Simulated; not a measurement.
Hs II, 107 electrons, occupied as [Rn] 5f14 6d5 7s2.

All-electron calculation, scalar-relativistic Kohn-Sham, Slater X-alpha with alpha = 0.807, spin-polarised, spherical densities, finite nucleus; open shells are filled with parallel spins first (spin-orbit coupling, left out, can overturn this in heavy ions); Fermi nuclear charge, rms radius 5.97 fm (estimated from 0.836 A^(1/3) + 0.57 fm). Program: a radial shooting solver on a logarithmic mesh with Libxc functionals.

Energy parts (eV):
part                   energy
total             -1159804.65
kinetic            1489198.73
electron-nucleus  -3047035.22
Hartree             418007.02
exchange            -19975.18

Orbitals (lengths in bohr, moments of r in powers of bohr; r(max) is where P^2 peaks; r(90%) holds 90 % of the orbital's charge):
orbital,occ.,eigenvalue (eV),<1/r>,r(90%),r(max)
1s up,1,-174308.2,170.6,0.0199,0.005804
1s down,1,-174308.2,170.6,0.0199,0.005804
2s up,1,-34907.48,40.33,0.0695,0.03681
2s down,1,-34907.31,40.33,0.0695,0.03681
2p up,3,-26921.91,29.87,0.0716,0.03344
2p down,3,-26921.75,29.87,0.0716,0.03344
3s up,1,-9274.807,14.52,0.169,0.1059
3s down,1,-9274.739,14.52,0.169,0.1059
3p up,3,-7130.308,11.67,0.184,0.1132
3p down,3,-7130.240,11.67,0.184,0.1132
3d up,5,-5723.135,10.57,0.175,0.09343
3d down,5,-5723.022,10.57,0.175,0.09343
4s up,1,-2600.668,6.366,0.349,0.2344
4s down,1,-2600.529,6.366,0.349,0.2344
4p up,3,-1904.510,5.280,0.391,0.2593
4p down,3,-1904.375,5.280,0.391,0.2593
4d up,5,-1368.012,4.740,0.412,0.2617
4d down,5,-1367.855,4.741,0.412,0.2617
4f up,7,-854.5464,4.392,0.406,0.2211
4f down,7,-854.4024,4.392,0.406,0.2211
5s up,1,-654.5234,3.003,0.683,0.4692
5s down,1,-654.2231,3.003,0.683,0.4692
5p up,3,-424.6654,2.489,0.791,0.5330
5p down,3,-424.3807,2.489,0.790,0.5330
5d up,5,-232.6096,2.115,0.916,0.5880
5d down,5,-232.2711,2.116,0.914,0.5881
5f up,7,-56.3613,1.640,1.22,0.6656
5f down,7,-55.5203,1.652,1.20,0.6647
6s up,1,-117.7820,1.324,1.44,0.9498
6s down,1,-116.0009,1.336,1.43,0.9462
6p up,3,-59.9729,1.016,1.84,1.156
6p down,3,-56.7687,1.033,1.82,1.145
6d up,5,-16.6164,0.6746,2.84,1.557
6d down,0,-12.4262,0.6645,3.01,1.537
7s up,1,-17.4940,0.5050,3.60,2.228
7s down,1,-14.0102,0.4731,3.88,2.294

The highest occupied level is 7s down at -14.010 eV. Summed over all electrons, <r^2> = 69.39 bohr^2, which gives a Langevin (diamagnetic) susceptibility term of -55 x 10^-6 cm^3/mol. The spin density at the nucleus is -1.4 e/bohr^3 (1s -1.0, 2s -9.5, 3s 3.1, 4s 3.3, 5s 0.4, 6s -205.9, 7s 208.3). The electron density at the nucleus is 2.815e+07 e/bohr^3 (large components only). For comparison, the ionisation energy in NIST's Atomic Spectra Database is 18.2 eV (semi-empirical). In exact Kohn-Sham theory the highest level is minus the ionisation energy, but local and semilocal functionals leave it too shallow, through self-interaction and a potential that decays too fast; potentials with the right tail come closer.

Time and hardware: the run behind this took 0.37 s of wall time on one thread (processor not recorded).
